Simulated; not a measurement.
Gd2+, configuration [Kr] 4d10 4f7 5s2 5p5.5 5d1.5 (fractional occupations, a model configuration). All-electron calculation, scalar-relativistic Kohn-Sham, PBEsol, spin-polarised, spherical densities, finite nucleus; open shells are filled with parallel spins first (spin-orbit coupling, left out, can overturn this in heavy ions); Fermi nuclear charge, rms radius 5.1569 fm. Program: a radial shooting solver on a logarithmic mesh with Libxc functionals.

Local quantities along the radius. ELF = 1/(1 + alpha^2) is the electron localisation function; alpha = (tau - tau_W)/tau_unif compares the Pauli kinetic energy density with that of the uniform gas (summed over spins); s = |grad rho|/(2 (3 pi^2)^(1/3) rho^(4/3)) is the reduced gradient. tau is taken from the large components.

r (bohr),ELF,alpha,s
0.00091,0.999,0.02379,0.8832
0.001059,0.999,0.02399,0.8165
0.001233,0.999,0.02436,0.7594
0.001424,0.999,0.02490,0.7132
0.001658,0.999,0.02570,0.6720
0.00193,0.999,0.02679,0.6378
0.002247,0.999,0.02823,0.6099
0.002616,0.999,0.03012,0.5877
0.003046,0.999,0.03259,0.5709
0.003545,0.999,0.03581,0.5591
0.004095,0.998,0.03979,0.5524
0.004767,0.998,0.04533,0.5499
0.005549,0.997,0.05281,0.5522
0.00646,0.996,0.06308,0.5594
0.007521,0.994,0.07751,0.5716
0.008755,0.990,0.09830,0.5892
0.01019,0.984,0.1291,0.6120
0.01177,0.971,0.1729,0.6382
0.0137,0.944,0.2443,0.6692
0.01595,0.887,0.3570,0.6996
0.01857,0.779,0.5331,0.7212
0.02162,0.615,0.7912,0.7188
0.02517,0.448,1.111,0.6724
0.0293,0.345,1.377,0.5712
0.03384,0.330,1.424,0.4455
0.0394,0.399,1.227,0.3335
0.04586,0.532,0.9373,0.2826
0.05339,0.663,0.7124,0.2932
0.06216,0.736,0.5994,0.3438
0.07236,0.734,0.6018,0.4127
0.08424,0.647,0.7392,0.4757
0.09729,0.492,1.016,0.4929
0.1133,0.358,1.340,0.4211
0.1319,0.358,1.340,0.2881
0.1535,0.496,1.007,0.2165
0.1787,0.664,0.7119,0.2517
0.208,0.742,0.5893,0.3564
0.2422,0.700,0.6547,0.4949
0.2797,0.500,0.9995,0.6041
0.3256,0.258,1.695,0.5379
0.3791,0.264,1.670,0.2654
0.4413,0.511,0.9786,0.1636
0.5137,0.703,0.6499,0.2497
0.598,0.727,0.6121,0.3889
0.6962,0.634,0.7599,0.5320
0.8041,0.467,1.068,0.6287
0.9361,0.335,1.411,0.6193
1.09,0.355,1.348,0.5277
1.269,0.498,1.004,0.5083
1.477,0.617,0.7885,0.6042
1.719,0.624,0.7766,0.7850
2.002,0.521,0.9591,1.041
2.312,0.351,1.358,1.365
2.691,0.182,2.118,1.810
3.133,0.083,3.324,2.401
3.647,0.037,5.135,3.249
4.246,0.015,8.170,4.631
4.943,0.005,14.42,7.185
5.754,0.001,30.05,12.35
6.645,0.000,73.07,22.74
7.736,0.000,235.6,48.42

On this mesh the ELF has minima near r = 0.034, 0.11, 0.33, 0.94 bohr, which separate the shells, and maxima near 0.062 (0.74), 0.21 (0.74), 0.60 (0.73), 1.7 (0.62).

The calculation behind this took 0.35 s of wall time on one thread of Arm Neoverse N1. The host was shared with other jobs, which can slow a run.
